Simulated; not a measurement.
Pu22+, configuration [Xe] 4f14 5d4 (the NIST ground configuration). Calculated with a radial shooting solver on a logarithmic mesh with Libxc functionals: scalar-relativistic Kohn-Sham, LDA (Slater exchange, VWN5 correlation), spin-polarised, spherical densities, finite nucleus; open shells are filled with parallel spins first (spin-orbit coupling, left out, can overturn this in heavy ions); Fermi nuclear charge, rms radius 5.8948 fm.

Normalised radial functions P(r) = r R(r), r in bohr:

r         5p down
0.001351   0.0103
0.001773   0.0158
0.002309   0.0240
0.003006   0.0361
0.003946   0.0547
0.005138   0.0812
0.00669    0.1186
0.008711   0.1697
0.01143    0.2378
0.01489    0.3159
0.01939    0.3943
0.02525    0.4481
0.03314    0.4349
0.04315    0.3066
0.05618    0.0392
0.07316   -0.3169
0.09603   -0.5977
0.125     -0.5391
0.1628    -0.0403
0.2137     0.6491
0.2783     0.8727
0.3624     0.2674
0.4718    -0.7994
0.6193    -1.4670
0.8064    -1.2519
1.05      -0.6151
1.367     -0.1666
1.795     -0.0204
2.337     -0.0010

5p down: eigenvalue -682.26 eV, 3 radial nodes at r = 0.0579, 0.165, 0.388 bohr, <r> = 0.678 bohr, 90 % of the charge inside 0.953 bohr.

The calculation behind this took 0.28 s on one thread (processor not recorded).
